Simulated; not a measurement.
Species: the bromine ion Br5+. Configuration: [Ar] 3d10 4s1 4p1 (not the ground configuration). Calculated with a radial shooting solver on a logarithmic mesh with Libxc functionals: scalar-relativistic Kohn-Sham, r2SCAN, spin-polarised, spherical densities, finite nucleus; open shells are filled with parallel spins first; meta-GGA in the generalised Kohn-Sham scheme; Fermi nuclear charge, rms radius 4.1629 fm.

Normalised radial functions P(r) = r R(r), r in bohr:

```
   r/bohr * 4p down (the largest magnitude, 0.888, reaches the edge; | marks zero)
 0.006029                             *
 0.008923                             *
  0.01321                             |*
  0.01954                             | *
  0.02892                             |  *
  0.04246                             |    *
  0.06284                             |      *
    0.093                             |       *
   0.1376                             |      *
   0.2037                             *
   0.3015                   *         |
   0.4461                *            |
    0.655                           * |
   0.9694                             |                *
    1.435                             |                          *
    2.123                             |                  *
    3.142                             |     *
     4.65                             |*
```

4p down (empty): eigenvalue -61.934 eV, 2 radial nodes at r = 0.200, 0.687 bohr, <r> = 1.64 bohr, 90 % of the charge inside 2.39 bohr.

Time and hardware: the calculation behind this took 0.32 s of wall time on one thread (processor not recorded).
